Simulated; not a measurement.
Ra2+, 86 electrons, occupied as [Rn].

All-electron calculation, Dirac Kohn-Sham, HCTH/407, spin-unpolarised, spherical densities, finite nucleus; Fermi nuclear charge, rms radius 5.7211 fm. Program: a radial shooting solver on a logarithmic mesh with Libxc functionals.

Energy parts (eV):
total: -681685.74
kinetic: 815475.40
electron-nucleus: -1741263.09
Hartree: 256482.70
exchange-correlation: -12380.75

Orbitals (lengths in bohr, moments of r in powers of bohr; <r^-3> diverges for s and p1/2; r(90%) holds 90 % of the orbital's charge):
1s1/2: occ. 2; eigenvalue (eV) -103889.2; r(90%) 0.0269; <r> 0.01457; <r^4> 2.481e-07
2s1/2: occ. 2; eigenvalue (eV) -19099.36; r(90%) 0.0954; <r> 0.06047; <r^4> 0.00003438
2p1/2: occ. 2; eigenvalue (eV) -18409.68; r(90%) 0.0829; <r> 0.04921; <r^4> 0.00001987
2p3/2: occ. 4; eigenvalue (eV) -15335.32; <r^-3> 30090; r(90%) 0.0957; <r> 0.05889; <r^4> 0.00003506
3s1/2: occ. 2; eigenvalue (eV) -4749.825; r(90%) 0.232; <r> 0.1572; <r^4> 0.001227
3p1/2: occ. 2; eigenvalue (eV) -4432.842; r(90%) 0.224; <r> 0.1480; <r^4> 0.001047
3p3/2: occ. 4; eigenvalue (eV) -3732.635; <r^-3> 7323; r(90%) 0.248; <r> 0.1655; <r^4> 0.001586
3d3/2: occ. 4; eigenvalue (eV) -3216.239; <r^-3> 1298; r(90%) 0.222; <r> 0.1430; <r^4> 0.001016
3d5/2: occ. 6; eigenvalue (eV) -3070.744; <r^-3> 1024; r(90%) 0.229; <r> 0.1483; <r^4> 0.001147
4s1/2: occ. 2; eigenvalue (eV) -1175.911; r(90%) 0.492; <r> 0.3436; <r^4> 0.02558
4p1/2: occ. 2; eigenvalue (eV) -1034.358; r(90%) 0.497; <r> 0.3427; <r^4> 0.02633
4p3/2: occ. 4; eigenvalue (eV) -855.7533; <r^-3> 1883; r(90%) 0.547; <r> 0.3783; <r^4> 0.03870
4d3/2: occ. 4; eigenvalue (eV) -626.1485; <r^-3> 309.6; r(90%) 0.560; <r> 0.3773; <r^4> 0.04192
4d5/2: occ. 6; eigenvalue (eV) -592.8918; <r^-3> 237.9; r(90%) 0.576; <r> 0.3883; <r^4> 0.04678
4f5/2: occ. 6; eigenvalue (eV) -291.7617; <r^-3> 56.65; r(90%) 0.600; <r> 0.3840; <r^4> 0.05548
4f7/2: occ. 8; eigenvalue (eV) -283.4692; <r^-3> 53.30; r(90%) 0.608; <r> 0.3896; <r^4> 0.05862
5s1/2: occ. 2; eigenvalue (eV) -255.0323; r(90%) 1.03; <r> 0.7315; <r^4> 0.5054
5p1/2: occ. 2; eigenvalue (eV) -202.1520; r(90%) 1.09; <r> 0.7665; <r^4> 0.6276
5p3/2: occ. 4; eigenvalue (eV) -162.7932; <r^-3> 412.3; r(90%) 1.21; <r> 0.8475; <r^4> 0.9393
5d3/2: occ. 4; eigenvalue (eV) -85.6675; <r^-3> 53.31; r(90%) 1.43; <r> 0.9749; <r^4> 1.811
5d5/2: occ. 6; eigenvalue (eV) -80.0472; <r^-3> 40.36; r(90%) 1.48; <r> 1.006; <r^4> 2.057
6s1/2: occ. 2; eigenvalue (eV) -47.3814; r(90%) 2.37; <r> 1.666; <r^4> 13.88
6p1/2: occ. 2; eigenvalue (eV) -33.2221; r(90%) 2.72; <r> 1.886; <r^4> 23.79
6p3/2: occ. 4; eigenvalue (eV) -27.3480; <r^-3> 59.77; r(90%) 3.06; <r> 2.121; <r^4> 38.16
7s1/2: occ. 0; eigenvalue (eV) -12.7641; r(90%) 5.45; <r> 3.898; <r^4> 392.7
6d3/2: occ. 0; eigenvalue (eV) -12.0462; <r^-3> 4.175; r(90%) 4.62; <r> 3.123; <r^4> 192.3
6d5/2: occ. 0; eigenvalue (eV) -11.6107; <r^-3> 3.137; r(90%) 4.76; <r> 3.223; <r^4> 216.0
5f5/2: occ. 0; eigenvalue (eV) -8.6577; <r^-3> 2.262; r(90%) 3.87; <r> 2.226; <r^4> 96.77
5f7/2: occ. 0; eigenvalue (eV) -8.3562; <r^-3> 2.016; r(90%) 4.01; <r> 2.308; <r^4> 111.1

The highest occupied level is 6p3/2 at -27.348 eV. Summed over all electrons, <r^2> = 57.29 bohr^2, which gives a Langevin (diamagnetic) susceptibility term of -45.4 x 10^-6 cm^3/mol.

Timing: the calculation behind this took 0.24 s of wall time on one thread (processor not recorded).
